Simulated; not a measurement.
A nudged elastic band was laid between two geometries of CH5N + CH6Ge (15 atoms, charge 0, multiplicity 1).

Method: RHF/def2-SVP.

```yaml
movable_images: 7
climbing_image: yes
spring: 5.0 eV/Å²
optimiser: quadratic models (default)
start_path: through a guess of the saddle point
force_threshold: 0.03 eV/Å
iteration_limit: 60
end_points: relaxed
```

Initial state:

```xyz
15
Properties=species:S:1:pos:R:3
Ge -0.888 -0.453 -2.013
H 0.582 -0.830 -2.259
H -1.694 -0.775 -3.281
H -0.967 1.061 -1.757
C -1.602 -1.442 -0.477
H 1.941 0.023 0.462
N 1.920 0.986 0.744
C 1.238 1.163 2.006
H -1.027 -1.219 0.423
H -1.553 -2.516 -0.658
H -2.643 -1.170 -0.296
H 1.482 1.508 0.007
H 0.185 0.851 2.015
H 1.755 0.600 2.785
H 1.271 2.214 2.298
```

Final state:

```xyz
15
Properties=species:S:1:pos:R:3
Ge -1.057 0.404 -0.836
H 3.258 -1.467 -0.824
H -0.853 0.435 -2.359
H -2.153 1.430 -0.467
C -1.598 -1.371 -0.218
H 2.665 -1.031 -0.688
N 0.568 0.848 -0.103
C 0.750 1.074 1.314
H -1.737 -1.382 0.865
H -0.838 -2.110 -0.477
H -2.543 -1.663 -0.681
H 1.116 1.476 -0.661
H 0.344 2.029 1.672
H 0.267 0.281 1.888
H 1.811 1.047 1.575
```

What changes between the two ends?

Bonds broken: Ge1–H2, H6–N7. Bonds formed: Ge1–N7, H2–H6. CH5N + CH6Ge becomes C2H9GeN + H2.

What energy profile does the band end with?

The forces met the threshold. The highest image is number 4 of 0 to 8, 2.69 eV above the first end and 2.28 eV above the last; the last end lies 0.41 eV above the first. Neighbouring images differ by up to 1.9 eV, so the band resolves the path poorly. A vibrational analysis at the climbing image gives one clearly imaginary mode, 740i cm⁻¹: a first-order saddle point. The orbitals stay closed-shell, which can raise the energy where a bond breaks towards radicals; this wasn't checked here.

```tsv
image	path coordinate (Å)	energy (eV)	Ge1–H2 (Å)	H6–N7 (Å)	Ge1–N7 (Å)
0	0.00	0.00	1.54	1.00	4.19
1	1.33	0.01	1.54	1.00	4.12
2	2.67	0.18	1.54	1.00	3.58
3	4.00	1.12	1.59	1.00	2.52
4	5.34	2.69	2.41	1.10	1.98
5	6.26	0.83	2.92	1.98	1.85
6	7.17	0.47	3.67	2.52	1.84
7	8.09	0.41	4.28	2.83	1.84
8	9.01	0.41	4.70	2.88	1.84
```

What is the geometry of the highest image?


```xyz
15
Properties=species:S:1:pos:R:3
Ge -0.586 0.081 -1.042
H 1.383 -1.307 -0.968
H -0.274 0.075 -2.529
H -1.510 1.316 -0.797
C -1.470 -1.444 -0.215
H 1.513 -0.124 -0.348
N 0.977 0.793 -0.060
C 0.893 1.017 1.383
H -1.311 -1.434 0.864
H -1.064 -2.370 -0.613
H -2.544 -1.383 -0.402
H 1.368 1.591 -0.539
H 0.115 1.740 1.626
H 0.665 0.072 1.872
H 1.846 1.378 1.767
```

Run time: 16 min on 2 threads of Intel(R) Xeon(R) Platinum 8259CL CPU @ 2.50GHz (Skylake/Cascade Lake) (shared host), peak memory 0.34 GiB.
